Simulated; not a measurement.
Species: Np+. Configuration: [Rn] 5f4 6d1 7s1 (the NIST ground configuration).

Calculated with a radial shooting solver on a logarithmic mesh with Libxc functionals: scalar-relativistic Kohn-Sham, PBE, spin-unpolarised, spherical densities, finite nucleus; Fermi nuclear charge, rms radius 5.7436 fm.

Energy parts (eV):
total: -782274.26
kinetic: 922881.79
electron-nucleus: -1982166.62
Hartree: 290092.77
exchange-correlation: -13082.21

Orbitals (lengths in bohr, moments of r in powers of bohr):
1s: occ. 2; eigenvalue (eV) -119030.9; <r> 0.01344
2s: occ. 2; eigenvalue (eV) -22357.00; <r> 0.05640
2p: occ. 6; eigenvalue (eV) -18519.08; <r> 0.05269
3s: occ. 2; eigenvalue (eV) -5671.001; <r> 0.1455
3p: occ. 6; eigenvalue (eV) -4607.783; <r> 0.1500
3d: occ. 10; eigenvalue (eV) -3697.286; <r> 0.1365
4s: occ. 2; eigenvalue (eV) -1460.059; <r> 0.3148
4p: occ. 6; eigenvalue (eV) -1112.675; <r> 0.3394
4d: occ. 10; eigenvalue (eV) -767.2356; <r> 0.3520
4f: occ. 14; eigenvalue (eV) -403.0416; <r> 0.3473
5s: occ. 2; eigenvalue (eV) -331.5833; <r> 0.6531
5p: occ. 6; eigenvalue (eV) -223.5546; <r> 0.7354
5d: occ. 10; eigenvalue (eV) -110.8391; <r> 0.8614
5f: occ. 4; eigenvalue (eV) -10.4296; <r> 1.396
6s: occ. 2; eigenvalue (eV) -56.0238; <r> 1.437
6p: occ. 6; eigenvalue (eV) -30.1761; <r> 1.776
6d: occ. 1; eigenvalue (eV) -7.9001; <r> 2.914
7s: occ. 1; eigenvalue (eV) -9.4330; <r> 3.705

The highest occupied level is 6d at -7.900 eV. For comparison, the ionisation energy in NIST's Atomic Spectra Database is 11.5 eV (semi-empirical). In exact Kohn-Sham theory the highest level is minus the ionisation energy, but local and semilocal functionals leave it too shallow, through self-interaction and a potential that decays too fast; potentials with the right tail come closer.

Beside tabulated values, note that spin-unpolarised runs miss the spin-polarisation part of the exchange energy of open shells, and scalar-relativistic runs lack spin-orbit coupling.

Run time: the run behind this took 0.18 s (wall time) on one thread (processor not recorded).
